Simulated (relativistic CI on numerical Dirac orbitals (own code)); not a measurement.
# Calculated levels, At I

Calculated at this level of theory: Dirac-Coulomb-Breit CI, separate exchange-only KLI orbitals for each configuration, a model potential for QED, valence Slater integrals scaled by 0.85, configuration energies shifted to the measured levels that pair with them (semi-empirical) (own radial code, finite nucleus).

Configuration list (outside the closed core [Xe] 4f14 5d10): 6s²6p⁵, 6s²6p⁴6d, 6s²6p⁴7s, 6s²6p⁴8s, 6s²6p⁴7p, 6s6p⁶, 6s²6p⁴8p, 6s²6p³6d², 6s²6p⁴7d, 6s²6p⁴5f, 6s²6p⁴8d, 6s²6p⁴6f, 6s²6p⁴5g, 6s²6p⁴7f, 6s²6p⁴8f. Levels of other configurations are missing.

The lowest level is 6s²6p⁵ ²P°3/2, with 99 % of that term; Hund's rules for 6s²6p⁵ give ²P° with J = 3/2, in agreement.

```
No.  Configuration  Term     J  E (eV)   %  Next component (%)  Landé g
  1         6s²6p⁵   ²P°   3/2  0.0000  99     1 6s²6p³6d² ²P°    1.334
  2         6s²6p⁵   ²P°   1/2  2.9827  99     1 6s²6p³6d² ²P°    0.666
  3     6p⁴(3P)7s‡    ⁴P   5/2  5.7081  79               21 ²D    1.516
  4     6p⁴(3P)7s‡    ²P   3/2  5.9582  59               23 ²D    1.269
  5     6p⁴(1S)7s‡    ²S   1/2  6.9258  43               36 ⁴P    2.100
  6     6p⁴(3P)7p‡   ⁴P°   3/2  6.9963  39              22 ²P°    1.547
  7     6p⁴(3P)7p‡   ⁴D°   5/2  7.0198  32              28 ⁴P°    1.325
  8     6p⁴(3P)7p‡   ²D°   5/2  7.1413  57              33 ⁴P°    1.297
  9     6p⁴(3P)7p‡   ⁴D°   7/2  7.1512  78              22 ²F°    1.366
 10     6p⁴(3P)7p‡   ²P°   1/2  7.1593  48              37 ²S°    1.414
 11     6p⁴(3P)7p‡   ²P°   3/2  7.3214  53              21 ²D°    1.363
 12     6p⁴(3P)6d‡    ⁴D   7/2  7.4235  55               26 ²F    1.321
 13     6p⁴(3P)6d‡    ⁴D   5/2  7.4498  52               15 ²D    1.307
 14     6p⁴(3P)6d‡    ⁴D   3/2  7.4616  37               25 ²D    1.213
 15     6p⁴(3P)6d‡    ²P   1/2  7.4834  61               22 ⁴D    0.838
 16     6p⁴(3P)6d‡    ⁴F   9/2  7.4968  77               22 ²G    1.283
 17     6p⁴(3P)6d‡    ²F   7/2  7.6057  56               23 ²G    1.103
 18     6p⁴(3P)6d‡    ⁴P   1/2  7.6894  48               21 ²S    2.036
 19     6p⁴(3P)6d‡    ²P   3/2  7.6985  27               27 ²D    1.261
 20     6p⁴(3P)6d‡    ²D   5/2  7.7647  41               24 ²F    1.188
 21     6p⁴(3P)8s‡    ⁴P   5/2  7.8782  66               18 ²D    1.458
 22     6p⁴(3P)8s‡    ²P   3/2  7.9716  49               17 ²D    1.276
 23     6p⁴(1S)7p‡   ²P°   1/2  8.1993  46              27 ⁴D°    0.772
 24     6p⁴(3P)8p‡   ⁴P°   3/2  8.2759  32              19 ²P°    1.525
 25     6p⁴(3P)8p‡   ⁴D°   5/2  8.2982  32              29 ⁴P°    1.330
 26     6p⁴(3P)8p‡   ²D°   5/2  8.3373  59              31 ⁴P°    1.288
 27     6p⁴(3P)8p‡   ⁴D°   7/2  8.3398  78              22 ²F°    1.366
 28     6p⁴(3P)8p‡   ²P°   1/2  8.3653  39              36 ²S°    1.320
 29     6p⁴(3P)7d‡    ⁴D   3/2  8.3780  31               26 ²D    1.177
 30     6p⁴(3P)7d‡    ⁴D   7/2  8.3809  52               27 ²F    1.313
 31     6p⁴(3P)7d‡    ⁴D   5/2  8.3834  47               15 ⁴P    1.299
 32     6p⁴(1S)7p‡   ²P°   3/2  8.3910  38              13 ⁴D°    1.383
 33     6p⁴(3P)7d‡    ²P   1/2  8.3983  58               20 ⁴D    0.913
 34     6p⁴(3P)7d‡    ⁴F   9/2  8.4122  77               22 ²G    1.284
 35     6p⁴(3P)8p‡   ²P°   3/2  8.4189  52              22 ²D°    1.325
 36     6p⁴(3P)7d‡    ²F   7/2  8.4785  56               22 ²G    1.105
 37     6p⁴(3P)7d‡    ⁴P   1/2  8.4874  48               24 ²P    1.980
 38     6p⁴(3P)5f‡   ⁴F°   9/2  8.5095  49              29 ²G°    1.234
 39     6p⁴(3P)5f‡   ⁴F°   7/2  8.5099  45              18 ⁴G°    1.151
 40     6p⁴(1D)5f‡   ²F°   5/2  8.5104  39              32 ⁴F°    0.985
 41     6p⁴(3P)5f‡   ²F°   7/2  8.5109  57              24 ²G°    1.117
 42     6p⁴(3P)5f‡   ⁴G°  11/2  8.5126  78              22 ²H°    1.233
 43     6p⁴(3P)5f‡   ²D°   3/2  8.5128  48              26 ⁴F°    0.796
 44     6p⁴(3P)5f‡   ²G°   9/2  8.5131  57              22 ²H°    1.079
 45     6p⁴(1D)5f‡   ²D°   5/2  8.5134  36              36 ⁴D°    1.183
```

Energies count from the lowest computed level; ° marks odd parity. Percentages are summed over parent terms; the parents shown are those of the largest component, closed shells are left out there. ‡ marks configurations that were not tied to measured data.

The mean weight of the leading LS term, summed over parents, in these 45 levels is 54 %, and that of the leading jj configuration (from the same eigenvectors) 86 %, so jj coupling describes them better and the LS labels are nominal.

Configurations whose levels could be paired with our table of measured levels were shifted onto them, all but the ground configuration, by the median error of their levels; single terms can still be off by 1,000 to 2,000 cm⁻¹ or more, and rates follow the energies as ν³ (E1, M1) or ν⁵ (E2). The others borrow a shift and can be off by several thousand cm⁻¹ or more. The fine structure of a lone outer electron comes out too small, for d and f at times inverted, and misplaced configurations move strength between like terms.

LS names give the leading component of a level, which can be under half, so a name can repeat, a term be missing and a line seem to break the LS rules.

The calculation behind this needed 3.1 s of wall time on one thread (processor not recorded).
